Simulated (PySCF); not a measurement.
# Spinor energies of Ac⁴³⁺ (actinium, charge +43)

Start: [Kr] 4d10. Calculated with PySCF 2.14 in an even-tempered Gaussian basis (16 s from 5.5 bohr⁻², ratio 2.8; 14 p from 7.2 bohr⁻², ratio 2.8; 9 d from 7.2 bohr⁻², ratio 2.8; 3 f from 33 bohr⁻², ratio 3): generalised Hartree-Fock with the X2C-1e Hamiltonian and a Gaussian nucleus; one run each with spin-orbit coupling (SO) switched off, then screened by Boettger's factors.

```
spinor shell  electrons  ε, spin-free (eV)  ε, screened SO (eV)  weight of nominal j (screened SO)  rms radius, screened SO (bohr)
       1s1/2          2          -109301.6            -109238.8                              1.000                          0.0161
       2s1/2          2           -21899.1             -21879.6                              1.000                          0.0651
       2p1/2          2           -18737.5             -21120.5                              1.000                          0.0546
       2p3/2          4           -18737.5             -17869.0                              1.000                          0.0638
       3s1/2          2            -6942.7              -6936.7                              1.000                           0.165
       3p1/2          2            -6041.1              -6596.4                              1.000                           0.157
       3p3/2          4            -6041.1              -5833.1                              1.000                           0.174
       3d3/2          4            -5205.8              -5298.4                              1.000                           0.151
       3d5/2          6            -5205.8              -5140.8                              1.000                           0.156
       4s1/2          2            -2980.6              -2978.7                              1.000                           0.340
       4p1/2          2            -2649.9              -2823.1                              1.000                           0.340
       4p3/2          4            -2649.9              -2583.8                              1.000                           0.374
       4d3/2          4            -2318.0              -2346.1                              1.000                           0.358
       4d5/2          6            -2318.0              -2298.4                              1.000                           0.367
```

```
   quantity     spin-free   screened SO
E (hartree)  -24524.07007  -24590.87907
        M_J             0             0
       ⟨J²⟩         0.000         0.000
       ⟨L²⟩         0.000         0.199
       ⟨S²⟩         0.000         0.199
```

Breit and QED terms are absent; they matter most for the inner s and p1/2 levels.

Densities and radii are taken from the X2C orbitals without a picture-change correction, which distorts them close to the nucleus.

Without spin-orbit coupling the j labels of p, d and f shells carry no meaning; the spin-free column gives the mean over the occupied spinors of each nl shell.
